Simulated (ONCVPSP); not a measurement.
u(r) = r·R(r): atom against pseudo-atom (uranium)

Columns: radius, all-electron u(r) and pseudo u(r) of the 6d shell (level -2.37 eV) of uranium in the configuration [Xe] 4f14 5d10 5f3 6s2 6p6 6d1 7s2; PW91, scalar-relativistic, ONCV scheme, ONCVPSP 4.0.1.

```csv
r (bohr),all-electron,pseudo
0.200,0.1024,0.0020
0.400,0.0243,0.0155
0.600,-0.2351,0.0487
0.800,-0.2324,0.1046
1.000,-0.0717,0.1801
1.200,0.1222,0.2676
1.400,0.2915,0.3570
1.600,0.4192,0.4385
1.800,0.5060,0.5046
2.000,0.5587,0.5516
2.200,0.5856,0.5792
2.400,0.5936,0.5896
2.600,0.5886,0.5866
2.800,0.5748,0.5739
3.000,0.5553,0.5550
3.200,0.5324,0.5322
3.400,0.5074,0.5073
3.600,0.4813,0.4813
3.800,0.4547,0.4547
4.000,0.4282,0.4282
4.200,0.4020,0.4020
4.400,0.3763,0.3763
4.600,0.3515,0.3514
4.800,0.3275,0.3274
5.000,0.3045,0.3044
5.200,0.2826,0.2825
```

Question: How many radial nodes do the two functions have?

Answer: The all-electron 6d function has n − l − 1 = 3 (the table is too coarse to show those close to the nucleus); the pseudo-wave has 0, since the states of the same l below it are removed with the core.

Question: Where does each function peak?

Answer: Outermost all-electron maximum near 2.40 bohr, pseudo maximum near 2.40 bohr (to the table’s step).

Question: Is the pseudo-wave norm-conserving?

Answer: Yes: the ONCV scheme keeps the norm inside the radius equal to the all-electron one, which fixes the energy derivative of the logarithmic derivative at the level.

Run time: the ONCVPSP run behind this took 5.1 s of wall time on one thread (processor not recorded).
